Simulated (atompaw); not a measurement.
**Plane-wave convergence, PAW (atompaw) potential for neon (Ne)**

```json
{
 "Element": "Ne",
 "Generator": "atompaw 4.2.0.5",
 "Type": "PAW",
 "Functional": "PBE",
 "Relativity": "non-relativistic",
 "Frozen core": "[He]",
 "Valence charge": "8",
 "Reference configuration": "2s2 2p5.5 (charge +0.5)",
 "Partial waves": "2s (bound): rc 1.55 bohr; 2s channel at -2.95 Ry: rc 1.55 bohr; 2p (bound): rc 1.55 bohr; 2p channel at 0.1 Ry: rc 1.55 bohr",
 "Local potential": "ultrasoft scheme with l = 2 at 0.5 Ry, radius 1.20 bohr",
 "Core correction": "smooth core density matched at 1.25 bohr",
 "Augmentation charge": "sinc compensation charge, radius 1.30 bohr; PAW radius 1.55 bohr; waves and projectors: custom polynom vanderbiltortho"
}
```

The pseudo-atom Hamiltonian at the reference potential is diagonalised in spherical Bessel functions j_l(qr) that vanish at 20 bohr, with q² up to the cutoff. All-electron valence levels (Ry): 2s -3.3402, 2p -1.6410.

**Question.** How do the lowest levels (Ry) of each channel move with the cutoff, and are there ghosts?

**Answer.**

```
cutoff (Ry)     s #1     s #2     p #1     d #1    d #2    f #1  Σ f·Δε (mRy)
          8  -3.0869  -0.2092  -0.5954  -0.0070  0.0873  0.0436        6257.4
         10  -3.2118  -0.2165  -0.8656  -0.0070  0.0873  0.0436        4521.6
         15  -3.3175  -0.2230  -1.4446  -0.0070  0.0873  0.0436        1126.0
         18  -3.3362  -0.2243  -1.5512  -0.0070  0.0872  0.0436         502.2
         25  -3.3397  -0.2246  -1.6342  -0.0070  0.0872  0.0436          38.8
         30  -3.3397  -0.2246  -1.6397  -0.0070  0.0872  0.0436           8.3
         35  -3.3399  -0.2246  -1.6401  -0.0070  0.0872  0.0436           6.0
         45  -3.3401  -0.2246  -1.6404  -0.0070  0.0872  0.0436           3.4
         50  -3.3401  -0.2246  -1.6407  -0.0070  0.0872  0.0436           1.9
         60  -3.3401  -0.2246  -1.6409  -0.0070  0.0872  0.0436           0.5
         70  -3.3402  -0.2246  -1.6410  -0.0070  0.0872  0.0436           0.3
        400  -3.3402  -0.2246  -1.6410  -0.0070  0.0872  0.0436           0.0
```

Result: no extra level below or beside the all-electron valence levels (s, p, d, f tested); 10 mRy is reached at 30 Ry and 1 mRy at 55 Ry.

The atompaw run behind this took 0.26 s (wall time) on one thread (processor not recorded).
